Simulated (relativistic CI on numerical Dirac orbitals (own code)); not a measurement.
One change at a time: Og69+

Base calculation: Dirac-Coulomb-Breit CI, orbitals from a KLI potential per configuration, model QED, unscaled Slater integrals.

Configurations in the expansion (outside the closed core [Ar] 3d10): 4s2 4p6 4d10 4f3, 4s2 4p6 4d9 4f4, 4s2 4p6 4d10 4f2 5s, 4s2 4p5 4d10 4f4, 4s2 4p6 4d10 4f 5s2, 4s2 4p6 4d10 4f2 5p, 4s2 4p4 4d10 4f5, 4s2 4p6 4d9 4f3 5s, 4s 4p6 4d10 4f4, 4s2 4p6 4d10 4f 5s 5p, 4s2 4p6 4d9 4f2 5s2, 4s2 4p6 4d10 4f2 5d, 4s2 4p6 4d9 4f3 5p, 4s2 4p6 4d10 4f 5s 5d, 4s2 4p6 4d10 4f 5p2, 4s2 4p6 4d10 4f2 5f, 4s2 4p6 4d10 4f2 5g, 4s2 4p6 4d10 4f 5p 5d, 4s2 4p5 4d10 4f3 5s, 4p6 4d10 4f5, 4s2 4p5 4d10 4f2 5s2, 4s2 4p6 4d10 4f2 6s, 4s2 4p6 4d10 4f 5d2, 4s2 4p6 4d10 4f2 6p, 4s2 4p6 4d10 4f2 6d, 4s2 4p6 4d10 4f2 6g, 4s 4p6 4d10 4f2 5s2, 4s2 4p6 4d10 4f2 7s, 4p6 4d10 4f4 5s. Levels of other configurations are missing.

Variants: (1) configuration mixing switched off; (2) one mean potential for all configurations. Shifts of the energy above 4s2 4p6 4d10 4f3 4I°_9/2, in cm⁻¹, for the lowest level and the first level of each name with at least 55 % of one term (blank where a level changes its place among those of its configuration and J or its character, or is not in the variant):

```tsv
Level	Base	Δ(1)	Δ(2)
4s2 4p6 4d10 4f3 4I°_9/2	0	0	0
4s2 4p6 4d10 4f3 4I°_11/2	455342	-565	-266
4s2 4p6 4d10 4f3 2K°_13/2	536100	+90	-271
4s2 4p6 4d10 4f3 4F°_5/2	540147	+1928	-260
4s2 4p6 4d10 4f3 2L°_15/2	576100	+843	-272
4s2 4p6 4d10 4f3 4D°_1/2	613521	+3172	-258
4s2 4p6 4d10 4f3 4I°_13/2	943345	-644	-530
4s2 4p6 4d10 4f3 2H°_11/2	1007475	+932	-531
4s2 4p6 4d10 4f3 4G°_9/2	1054357	+2507	-523
4s2 4p6 4d10 4f3 2D°_5/2	1054852	+1616	-528
4s2 4p6 4d10 4f3 2P°_1/2	1078915	+1920	-525
4s2 4p6 4d10 4f3 2I°_13/2	1080813	+782	-533
4s2 4p6 4d10 4f3 2L°_17/2	1089771	+1377	-537
```

At this charge energies of transitions that change n are usually good to better than 1 %, and those within a shell (Δn = 0) to a few per cent.

Ionisation energy from the two ground configurations alone: base 4917.65 eV.

LS names give the leading component of a level, which can be under half, so a name can repeat, a term be missing and a line seem to break the LS rules.

Cost: 3 timed runs behind this needed 10 to 12 s of wall time each, on one thread (processor not recorded).
